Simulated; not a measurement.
Calculated with an electronic-structure code (gas phase, PBE0-D4/def2-TZVP geometries, no zero-point term in ΔE). CBS: MP2 limit from def2 TZ/QZ plus the TZ coupled-cluster correction, frozen cores. Functionals use def2-TZVPP. For Ge outer-core shells are correlated without core-valence functions, which leaves a few kJ/mol of doubt a bond. Scalar relativity is left out up to krypton. Each species was taken in one conformer, which may not be the lowest.

`[SiH3][GeH2][SiH2][GeH2][SiH3]` + `CO[SiH2][GeH3]` → `CO[SiH2][SiH3]` + `[SiH3][GeH2][SiH2][GeH2][GeH3]`  (redistribution)

(1) Is it downhill or uphill in electronic energy at CCSD(T)/CBS, and by how much? (Estimate.)

(2) What do these levels give: BHLYP-D4, PBE, PBE0, r2SCANh, r2SCAN0, CAM-B3LYP, RPA@PBE/def2-TZVPP, CCSD(T)/def2-SVP, CCSD(T)/def2-TZVPP, MP2/def2-QZVPP, MP2/CBS(def2), CCSD/CBS(def2)? (An estimate is asked.)

Largest T1 diagnostic among the species: 0.012.

Results:

(1) The program gave: Nearly level: ΔE = +0.2 kcal/mol.

(2) The program gave: BHLYP-D4 -0.3, PBE 0.1, PBE0 -0.1, r2SCANh 0.2, r2SCAN0 0.1, CAM-B3LYP -0.3, RPA@PBE/def2-TZVPP -0.3, CCSD(T)/def2-SVP -0.3, CCSD(T)/def2-TZVPP -0.3, MP2/def2-QZVPP 0.0, MP2/CBS(def2) 0.2, CCSD/CBS(def2) 0.0 kcal/mol.

Leaving LDA and LC-ωPBE aside and taking each functional with its dispersion term where it has one, the values, not all of them listed here, spread over 0.7 kcal/mol, from BHLYP-D4 to r2SCAN-D4.

Wall-clock times of runs on species here (12 to 17 atoms): PBE0-D4/def2-TZVPP single point (4 runs), 1.6 to 3.7 s each on 3 to 4 threads, plus one NVIDIA H100 GPU for 2 of the runs; PBE0-D4/def2-TZVP vibrational analysis (2 runs), 2.8 to 2.9 min each on 4 threads. The processor was Arm Neoverse V1 (where recorded). Some hosts and some GPUs were shared with other jobs. The program was a development build.
